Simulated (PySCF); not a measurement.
An unknown gives this computed stick spectrum. The calculation used TDDFT PBE0/def2-SVPD, vertical, gas phase, core orbitals frozen in the response (PySCF). Geometries: GFN2-xTB, one conformer each. Relativistic effects are left out although some hold elements past zinc.

| state | E (eV) | λ (nm) | f |
| --- | --- | --- | --- |
| S1 | 4.17 | 297.3 | 0.0070 |
| S2 | 5.16 | 240.3 | 0.017 |
| S3 | 5.59 | 221.8 | 0.011 |
| S4 | 5.85 | 211.8 | 0.023 |
| S5 | 6.19 | 200.4 | 0.204 |
| S6 | 6.41 | 193.5 | 0.134 |

Triplets computed (Tamm–Dancoff): 3.67, 4.20 eV.

Orbital energies (eV): HOMO-3 -9.79, HOMO-2 -8.60, HOMO-1 -7.41, HOMO -5.99, LUMO -0.46, LUMO+1 0.41, LUMO+2 0.67.

Problem. Which candidate is it? All have the formula C5H10Se.
A. `C([Se]CC)C=C`
B. `C1CC[Se]CC1`
C. `CC/C=C\[Se]C`
D. `[C@@H]1(C[C@H]1[Se]C)C`

Solution. A. Its S1, at 4.17 eV, is the lowest among the candidates; the nearest of the others has S1 at 4.60 eV. S1 is HOMO→LUMO (96%). Löwdin shares by element: HOMO selenium 73%, carbon 16% or more; LUMO carbon 48% or more, selenium 30% (atoms not listed hold the other 21%). At the same level the other candidates give, for their lowest levels:
- `C[Se][C@@H]1C[C@@H]1C`: 4.68 eV (f 0.001); 5.45 eV (f 0.023); 5.58 eV (f 0.012); 5.97 eV (f 0.024); 6.28 eV (f 0.008); T1 4.22 eV; HOMO -5.90, LUMO 0.26 eV
- `C1CC[Se]CC1`: 4.61 eV (f 0.000); 5.53 eV (f 0.043); 5.67 eV (f 0.024); 6.07 eV (f 0.012); 6.31 eV (f 0.011); T1 4.15 eV; HOMO -5.94, LUMO 0.18 eV
- `CC/C=C\[Se]C`: 4.60 eV (f 0.001); 5.24 eV (f 0.148); 5.37 eV (f 0.089); 5.52 eV (f 0.001); 6.11 eV (f 0.018); T1 3.78 eV; HOMO -5.80, LUMO 0.18 eV

Shape of the structure used: `[CH2:1]=[CH:2][CH2:3][Se:4][CH2:5][CH3:6]`: C1–C2–C3–Se4 102°, C2–C3–Se4–C5 65°, C3–Se4–C5–C6 172°.

Without π bonds the low states may be Rydberg-like; a valence basis with one diffuse set may place them up to an eV too high.

Run times: 4 timed runs behind this (TDDFT PBE0/def2-SVPD; inputs of 16 atoms) took 24 to 40 s of wall time each, on one thread of Arm Neoverse V2 or Intel Xeon 6975P-C (where recorded). Some hosts were shared, so the times are rough.
